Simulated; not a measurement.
Values are calculated unless marked as measured or tabulated.
Fm2+, 98 electrons, occupied as [Rn] 5f11.5 6d0.5 (fractional occupations, a model configuration).

Code: a radial shooting solver on a logarithmic mesh with Libxc functionals. Model: scalar-relativistic Kohn-Sham, r2SCAN, spin-polarised, spherical densities, finite nucleus; open shells are filled with parallel spins first (spin-orbit coupling, left out, can overturn this in heavy ions); meta-GGA in the generalised Kohn-Sham scheme; Fermi nuclear charge, rms radius 5.89 fm (estimated from 0.836 A^(1/3) + 0.57 fm).

Energy parts (eV):
total: -944128.99
kinetic: 1153641.26
electron-nucleus: -2428488.23
Hartree: 345687.02
exchange-correlation: -14969.04

Orbitals (lengths in bohr, moments of r in powers of bohr; r(max) is where P^2 peaks):
1s down: occ. 1; eigenvalue (eV) -142728.2; <1/r> 143.7; <r^2> 0.0002050; r(max) 0.006917; <r> 0.01200
1s up: occ. 1; eigenvalue (eV) -142728.2; <1/r> 143.7; <r^2> 0.0002050; r(max) 0.006917; <r> 0.01200
2s up: occ. 1; eigenvalue (eV) -27633.34; <1/r> 33.97; <r^2> 0.003025; r(max) 0.04224; <r> 0.05031
2s down: occ. 1; eigenvalue (eV) -27633.33; <1/r> 33.97; <r^2> 0.003025; r(max) 0.04224; <r> 0.05031
2p up: occ. 3; eigenvalue (eV) -22212.75; <1/r> 26.92; <r^2> 0.002845; r(max) 0.03707; <r> 0.04811
2p down: occ. 3; eigenvalue (eV) -22212.74; <1/r> 26.92; <r^2> 0.002845; r(max) 0.03707; <r> 0.04811
3s up: occ. 1; eigenvalue (eV) -7187.086; <1/r> 12.41; <r^2> 0.01941; r(max) 0.1203; <r> 0.1301
3s down: occ. 1; eigenvalue (eV) -7186.564; <1/r> 12.42; <r^2> 0.01941; r(max) 0.1203; <r> 0.1300
3p up: occ. 3; eigenvalue (eV) -5706.552; <1/r> 10.46; <r^2> 0.02160; r(max) 0.1252; <r> 0.1363
3p down: occ. 3; eigenvalue (eV) -5705.993; <1/r> 10.46; <r^2> 0.02160; r(max) 0.1252; <r> 0.1363
3d up: occ. 5; eigenvalue (eV) -4580.599; <1/r> 9.591; <r^2> 0.01816; r(max) 0.1029; <r> 0.1247
3d down: occ. 5; eigenvalue (eV) -4580.165; <1/r> 9.591; <r^2> 0.01816; r(max) 0.1029; <r> 0.1247
4s up: occ. 1; eigenvalue (eV) -1937.479; <1/r> 5.436; <r^2> 0.08796; r(max) 0.2669; <r> 0.2793
4s down: occ. 1; eigenvalue (eV) -1937.241; <1/r> 5.435; <r^2> 0.08798; r(max) 0.2669; <r> 0.2793
4p up: occ. 3; eigenvalue (eV) -1454.244; <1/r> 4.674; <r^2> 0.1051; r(max) 0.2892; <r> 0.3043
4p down: occ. 3; eigenvalue (eV) -1454.106; <1/r> 4.673; <r^2> 0.1051; r(max) 0.2892; <r> 0.3043
4d up: occ. 5; eigenvalue (eV) -1023.049; <1/r> 4.212; <r^2> 0.1138; r(max) 0.2917; <r> 0.3147
4d down: occ. 5; eigenvalue (eV) -1022.864; <1/r> 4.211; <r^2> 0.1138; r(max) 0.2917; <r> 0.3147
4f up: occ. 7; eigenvalue (eV) -587.7662; <1/r> 3.868; <r^2> 0.1078; r(max) 0.2500; <r> 0.3047
4f down: occ. 7; eigenvalue (eV) -587.3414; <1/r> 3.868; <r^2> 0.1078; r(max) 0.2501; <r> 0.3047
5s up: occ. 1; eigenvalue (eV) -459.2084; <1/r> 2.499; <r^2> 0.3618; r(max) 0.5446; <r> 0.5691
5s down: occ. 1; eigenvalue (eV) -457.8194; <1/r> 2.504; <r^2> 0.3609; r(max) 0.5441; <r> 0.5683
5p up: occ. 3; eigenvalue (eV) -305.4580; <1/r> 2.127; <r^2> 0.4661; r(max) 0.6092; <r> 0.6446
5p down: occ. 3; eigenvalue (eV) -303.5569; <1/r> 2.131; <r^2> 0.4649; r(max) 0.6084; <r> 0.6437
5d up: occ. 5; eigenvalue (eV) -157.6386; <1/r> 1.791; <r^2> 0.6276; r(max) 0.6781; <r> 0.7435
5d down: occ. 5; eigenvalue (eV) -155.4219; <1/r> 1.794; <r^2> 0.6269; r(max) 0.6772; <r> 0.7429
6s up: occ. 1; eigenvalue (eV) -78.6706; <1/r> 1.065; <r^2> 1.747; r(max) 1.141; <r> 1.250
6s down: occ. 1; eigenvalue (eV) -76.9725; <1/r> 1.058; <r^2> 1.764; r(max) 1.144; <r> 1.256
6p up: occ. 3; eigenvalue (eV) -42.5416; <1/r> 0.8207; <r^2> 2.786; r(max) 1.386; <r> 1.573
6p down: occ. 3; eigenvalue (eV) -41.3076; <1/r> 0.8148; <r^2> 2.816; r(max) 1.392; <r> 1.582
5f up: occ. 7; eigenvalue (eV) -22.8875; <1/r> 1.237; <r^2> 1.426; r(max) 0.8203; <r> 1.080
5f down: occ. 4.5; eigenvalue (eV) -20.8076; <1/r> 1.228; <r^2> 1.467; r(max) 0.8210; <r> 1.092
6d up: occ. 0.5; eigenvalue (eV) -13.7563; <1/r> 0.4979; <r^2> 7.528; r(max) 2.020; <r> 2.546
6d down: occ. 0; eigenvalue (eV) -12.7998; <1/r> 0.4934; <r^2> 7.705; r(max) 2.025; <r> 2.573

The highest occupied level is 6d up at -13.756 eV. The electron density at the nucleus is 1.368e+07 e/bohr^3 (large components only). The density falls to 0.001 e/bohr^3 at r = 3.63 bohr. Spin moment in Bohr magnetons: 3.

The calculation behind this needed 0.44 s of wall time on one thread (processor not recorded).
